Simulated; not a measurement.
The same group exchange along the group B, Al, Ga, In.

Calculated with an electronic-structure code (gas phase, PBE0-D4/def2-TZVP geometries, no zero-point term in ΔE). CCSD(T)/CBS is the MP2 limit (def2-TZVPP, def2-QZVPP) plus CCSD(T) − MP2 in def2-TZVPP, frozen cores. DFT in def2-TZVPP. def2 core potentials past Kr. For Ga, In outer-core shells are correlated without core-valence functions, which leaves a few kJ/mol of doubt a bond. Scalar relativity is left out up to krypton. One conformer a species, not always the lowest.

```csv
reaction,PBE0-D4 (eV),HF/CBS(def2) (eV),CCSD(T)/CBS(def2) (eV)
`OB(O)F` + `CCC(C)N` → `CCB(O)O` + `CC(N)F`,1.34,1.46,1.45
`[OH][Al]([OH])[F]` + `CCC(C)N` → `C[CH2][Al]([OH])[OH]` + `CC(N)F`,1.82,1.95,2.02
`[OH][Ga]([OH])[F]` + `CCC(C)N` → `C[CH2][Ga]([OH])[OH]` + `CC(N)F`,0.82,0.98,0.88
`[OH][In]([OH])[F]` + `CCC(C)N` → `C[CH2][In]([OH])[OH]` + `CC(N)F`,0.60,0.70,0.69
```

Largest T1 diagnostic: 0.017, for `[OH][In]([OH])[F]`.

Wall-clock times of runs on species here: CCSD(T)/def2-TZVPP single point (10 runs), 15 s to 11 min each. They ran on 2 to 4 threads of various Arm Neoverse and Intel Xeon processors (where recorded). Some shared hosts; development build.
